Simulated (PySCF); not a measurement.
Choosing a molecule for a target property.

Species are written as SMILES; each is one conformer at its optimised geometry, gas phase, non-relativistic unless stated; the electronic structure was computed with PySCF and density fitting.

The conformers computed, where there is a choice (atom-mapped SMILES and torsion angles):
- `[CH3:1][S:2][Si@@H:3]([CH3:4])[O:5][SiH2:6][OH:7]`: C1–S2–Si3–C4 -178°, S2–Si3–O5–Si6 -31°, Si3–O5–Si6–O7 27°, H–O7–Si6–O5 -42°
- `[CH3:1][P:2]([SiH3:3])[c:4]1[cH:5][cH:6][cH:7][o:8]1`: C1–P2–C4–C5 24°
- `[CH2:1]=[C:2]([CH3:3])[P@H:4]([CH3:5])=[S:6]`: C1–C2–P4–C5 109°
- `[CH3:1][S:2][SiH2:3][O:4][CH2:5][O:6][SiH3:7]`: C1–S2–Si3–O4 -177°, S2–Si3–O4–C5 -178°, Si3–O4–C5–O6 96°, O4–C5–O6–Si7 -20°
- `[CH3:1][O:2][Si@@H:3]([O:4][SiH3:5])[S:6][CH3:7]`: C1–O2–Si3–O4 -168°, O2–Si3–O4–Si5 53°, O2–Si3–S6–C7 -161°
- `[CH3:1][O:2][SiH2:3][Si@H:4]([OH:5])[S:6][CH3:7]`: C1–O2–Si3–Si4 177°, O2–Si3–Si4–O5 180°, Si3–Si4–S6–C7 -64°, H–O5–Si4–Si3 -160°
- `[CH3:1][O:2][SiH2:3][S:4][SiH2:5][O:6][CH3:7]`: C1–O2–Si3–S4 -45°, O2–Si3–S4–Si5 -167°, Si3–S4–Si5–O6 -4°, S4–Si5–O6–C7 180°

The conformers of `OCCO[SiH2]S[SiH3]` aren't listed.

Question: Wanted: dipole moment above 3 D (CAM-B3LYP/def2-SVPD) and HOMO energy above -8.4 eV (CAM-B3LYP/def2-SVPD), at GFN2-xTB geometries. Which candidate meets both?
A. `C[P@]1(=O)C=CC=C1[SiH3]`
B. `CP([SiH3])c1ccco1`
C. `[P@H](C)(C(=C)C)=S`
D. `O[SiH2]O[Si@H](C)SC`

Answer: C. Computed values:
```
                species  dipole moment  HOMO energy
    O[SiH2]O[Si@H](C)SC         0.82 D     -8.30 eV
      CP([SiH3])c1ccco1         1.60 D     -7.18 eV
C[P@]1(=O)C=CC=C1[SiH3]         4.55 D     -8.52 eV
     [P@H](C)(C(=C)C)=S         4.85 D     -7.75 eV
```

Question: Wanted: lowest triplet excitation (Tamm–Dancoff) above 4 eV (TDA CAM-B3LYP/def2-SVPD) and static isotropic polarisability above 101 au (CAM-B3LYP/def2-SVPD), at GFN2-xTB geometries. Which candidate meets both?
A. `CS[Si@@H](C)O[SiH2]O`
B. `C=C(C)[P@H](C)=S`
C. `CS[SiH2]OCO[SiH3]`
D. `CP([SiH3])c1ccco1`

Answer: C. Computed values:
```csv
species,lowest triplet excitation (Tamm–Dancoff),static isotropic polarisability
CP([SiH3])c1ccco1,3.69 eV,115.1 au
C=C(C)[P@H](C)=S,4.25 eV,94.7 au
CS[SiH2]OCO[SiH3],5.06 eV,102.7 au
CS[Si@@H](C)O[SiH2]O,5.48 eV,100.0 au
```

Question: Wanted: smallest rotational constant between 0.7 GHz and 0.86 GHz (GFN2-xTB) and electronic spatial extent ⟨r²⟩ about the centre of nuclear charge below 1560 bohr² (CAM-B3LYP/def2-SVPD), at GFN2-xTB geometries. Which candidate meets both?
A. `CO[Si@@H](O[SiH3])SC`
B. `C=C(C)[P@H](C)=S`
C. `CO[SiH2][Si@H](O)SC`
D. `Cc1oc([SiH3])cp1`
E. `C[P@]1(=O)C=CC=C1[SiH3]`
F. `CO[SiH2]S[SiH2]OC`
G. `CS[Si@H](O[SiH2]O)C`

Answer: G. Computed values:
| species | smallest rotational constant | electronic spatial extent ⟨r²⟩ about the centre of nuclear charge |
| --- | --- | --- |
| CO[SiH2]S[SiH2]OC | 0.625 GHz | 1824 bohr² |
| CO[SiH2][Si@H](O)SC | 0.685 GHz | 1690 bohr² |
| CO[Si@@H](O[SiH3])SC | 0.741 GHz | 1612 bohr² |
| CS[Si@H](O[SiH2]O)C | 0.812 GHz | 1515 bohr² |
| Cc1oc([SiH3])cp1 | 0.916 GHz | 1246 bohr² |
| C[P@]1(=O)C=CC=C1[SiH3] | 0.993 GHz | 1315 bohr² |
| C=C(C)[P@H](C)=S | 1.304 GHz | 987 bohr² |

Question: Wanted: lowest singlet excitation between 5 eV and 5.5 eV (TDDFT CAM-B3LYP/def2-SVPD) and HOMO–LUMO gap below 8.3 eV (CAM-B3LYP/def2-SVPD), at GFN2-xTB geometries. Which candidate meets both?
A. `CO[Si@@H](O[SiH3])SC`
B. `CS[Si@@H](C)O[SiH2]O`
C. `OCCO[SiH2]S[SiH3]`
D. `CP([SiH3])c1ccco1`
E. `C[P@]1(=O)C=CC=C1[SiH3]`

Answer: D. Computed values:
```csv
species,lowest singlet excitation,HOMO–LUMO gap
C[P@]1(=O)C=CC=C1[SiH3],4.09 eV,7.37 eV
CP([SiH3])c1ccco1,5.27 eV,7.99 eV
CO[Si@@H](O[SiH3])SC,5.64 eV,9.09 eV
OCCO[SiH2]S[SiH3],5.77 eV,8.69 eV
CS[Si@@H](C)O[SiH2]O,5.89 eV,9.22 eV
```

Time and hardware: 10 timed runs behind this (TDDFT CAM-B3LYP/def2-SVPD; inputs of 14 to 17 atoms) needed 41 s to 3.4 min of wall time each (median 2 min), on one thread of various Arm Neoverse and Intel Xeon processors (where recorded). Some hosts were shared with other jobs, which can slow a run.
